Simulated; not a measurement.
Results of a calculation; reference values are marked as such.
Coulomb parameter of the 6d shell of the dubnium ion Db2+ in the model configuration [Rn] 5f14 6d0.5 7s1 7p1.5, as a second difference U = [E(n + 0.5) + E(n - 0.5) - 2 E(n)] / (0.5)^2 with all orbitals relaxed. "Bare": the charge of the atom changes with n. "Screened": the 7p shell takes up the change at fixed total charge, which measures U(6d,6d) + U(7p,7p) - 2 U(6d,7p). Level of theory: Dirac Kohn-Sham, PBE, spin-unpolarised, spherical densities, finite nucleus; open shells are shared between the two j in proportion to 2j + 1; Fermi nuclear charge, rms radius 5.96 fm (estimated from 0.836 A^(1/3) + 0.57 fm) (a radial shooting solver on a logarithmic mesh with Libxc functionals).

| case | configuration | E - E(n) (eV) |
|---|---|---|
| start | [Rn] 5f14 6d0.5 7s1 7p1.5 | 0.000 |
| bare +0.5 | [Rn] 5f14 6d1 7s1 7p1.5 | -10.001 |
| bare -0.5 | [Rn] 5f14 7s1 7p1.5 | 12.439 |
| screened +0.5 | [Rn] 5f14 6d1 7s1 7p1 | -3.503 |
| screened -0.5 | [Rn] 5f14 7s1 7p2 | 3.797 |

U(bare) = 9.755 eV, U(screened by 7p) = 1.176 eV, against the Slater integral F0(6d,6d) = 11.645 eV with frozen orbitals.

Timing: 5 timed runs behind this needed 0.22 to 0.25 s of wall time each (median 0.23 s), on one thread (processor not recorded).
